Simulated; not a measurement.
All-electron atom: Lu2+ in [Xe] 4f14 6s1 (the NIST ground configuration).

Calculated with a radial shooting solver on a logarithmic mesh with Libxc functionals: scalar-relativistic Kohn-Sham, PBEsol, spin-polarised, spherical densities, point nucleus; open shells are filled with parallel spins first (spin-orbit coupling, left out, can overturn this in heavy ions).

Energy parts (hartree):
| part | energy |
|---|---|
| total | -14558.1737 |
| kinetic | 15908.6482 |
| electron-nucleus | -35838.8446 |
| Hartree | 5667.2577 |
| exchange-correlation | -295.2351 |

Orbitals (lengths in bohr, moments of r in powers of bohr; r(90%) holds 90 % of the orbital's charge):
| orbital | occ. | eigenvalue (hartree) | <r> | r(90%) | <r^4> |
|---|---|---|---|---|---|
| 1s up | 1 | -2324.014 | 0.01932 | 0.0351 | 7.073e-07 |
| 1s down | 1 | -2324.014 | 0.01932 | 0.0351 | 7.073e-07 |
| 2s up | 1 | -396.1407 | 0.08185 | 0.127 | 0.0001081 |
| 2s down | 1 | -396.1404 | 0.08185 | 0.127 | 0.0001081 |
| 2p up | 3 | -348.5951 | 0.07293 | 0.119 | 0.00008349 |
| 2p down | 3 | -348.5947 | 0.07293 | 0.119 | 0.00008349 |
| 3s up | 1 | -90.25421 | 0.2127 | 0.312 | 0.004028 |
| 3s down | 1 | -90.25408 | 0.2127 | 0.312 | 0.004028 |
| 3p up | 3 | -75.98947 | 0.2124 | 0.318 | 0.004290 |
| 3p down | 3 | -75.98933 | 0.2124 | 0.318 | 0.004290 |
| 3d up | 5 | -58.86488 | 0.1925 | 0.299 | 0.003335 |
| 3d down | 5 | -58.86471 | 0.1925 | 0.299 | 0.003335 |
| 4s up | 1 | -18.46381 | 0.4781 | 0.687 | 0.09696 |
| 4s down | 1 | -18.46360 | 0.4781 | 0.687 | 0.09695 |
| 4p up | 3 | -13.78370 | 0.5080 | 0.739 | 0.1293 |
| 4p down | 3 | -13.78339 | 0.5080 | 0.739 | 0.1293 |
| 4d up | 5 | -7.68237 | 0.5478 | 0.824 | 0.1985 |
| 4d down | 5 | -7.68186 | 0.5478 | 0.824 | 0.1984 |
| 5s up | 1 | -2.88417 | 1.168 | 1.69 | 3.515 |
| 5s down | 1 | -2.88088 | 1.166 | 1.68 | 3.482 |
| 5p up | 3 | -1.79672 | 1.381 | 2.03 | 7.342 |
| 5p down | 3 | -1.79004 | 1.375 | 2.02 | 7.142 |
| 4f up | 7 | -0.99041 | 0.7204 | 1.24 | 1.370 |
| 4f down | 7 | -0.98882 | 0.7180 | 1.23 | 1.314 |
| 6s up | 1 | -0.66369 | 3.037 | 4.35 | 153.8 |
| 6s down | 0 | -0.61898 | 3.006 | 4.30 | 148.4 |

The highest occupied level is 6s up at -18.060 eV. The density falls to 0.001 e/bohr^3 at r = 4.03 bohr. Spin moment in Bohr magnetons: 1.

Run on one thread of a shared host, so times are rough (Intel(R) Xeon(R) Platinum 8559C): 0.31 s of CPU time, 0.31 s wall, 17 iterations on 2587 mesh points.
